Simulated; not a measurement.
`C=[C](F)[SnH2][CH3]` and `C=[CH][SnH2][CH3]` differ in one atom or group.

PBE0-D4/def2-TZVP geometries, multiplicity 1. Each molecule was computed in one conformer, which needn't be the lowest.

Elements past krypton have def2 core potentials.

| property | `C=[C](F)[SnH2][CH3]` |
| --- | --- |
| LUMO energy (ωB97M-V/def2-TZVPP) / eV | 1.52 |
| LUMO energy (PBE0/def2-TZVPP) / eV | -0.04 |
| HOMO–LUMO gap (PBE0/def2-TZVPP) / eV | 7.54 |
| size of the dipole moment (ωB97M-V/def2-TZVPP) / D | 2.07 |
| LUMO energy (PBE/def2-TZVPP) / eV | -1.02 |
| HOMO–LUMO gap (ωB97M-V/def2-TZVPP) / eV | 11.35 |

(1) What does the change do to each property? (An estimate is asked.)

Answers

(1) The program gave:
| property | `C=[CH][SnH2][CH3]` | shift |
| --- | --- | --- |
| LUMO energy (ωB97M-V/def2-TZVPP) / eV | 1.63 | 0.11 |
| LUMO energy (PBE0/def2-TZVPP) / eV | -0.21 | -0.17 |
| HOMO–LUMO gap (PBE0/def2-TZVPP) / eV | 7.60 | 0.06 |
| size of the dipole moment (ωB97M-V/def2-TZVPP) / D | 0.67 | -1.40 |
| LUMO energy (PBE/def2-TZVPP) / eV | -1.22 | -0.20 |
| HOMO–LUMO gap (ωB97M-V/def2-TZVPP) / eV | 11.66 | 0.31 |

With PBE0 the HOMO falls by 0.23 eV and the LUMO falls by 0.17 eV, so the gap widens by about 0.06 eV. PBE moves the HOMO by -0.33 eV and ωB97M-V by -0.20 eV. Dipoles are sizes alone; their direction can turn.

Positive LUMOs are unbound, so they and the gaps depend on the basis.

Wall times of runs on species here (12 atoms): PBE0-D4/def2-TZVPP single point (2 runs), 2 to 6.5 s each; B97M-V/def2-TZVPP single point, 4.5 s; wB97M-V/def2-TZVPP single point (2 runs), 7 to 20 s each; PBE0-D4/def2-TZVP relaxation (2 runs), 16 to 69 s each; PBE0-D4/def2-TZVP vibrational analysis, 1.9 min. They ran on 4 threads of AMD EPYC or Intel Xeon Platinum 8581C. The hosts were shared with other jobs. The program was a development build.
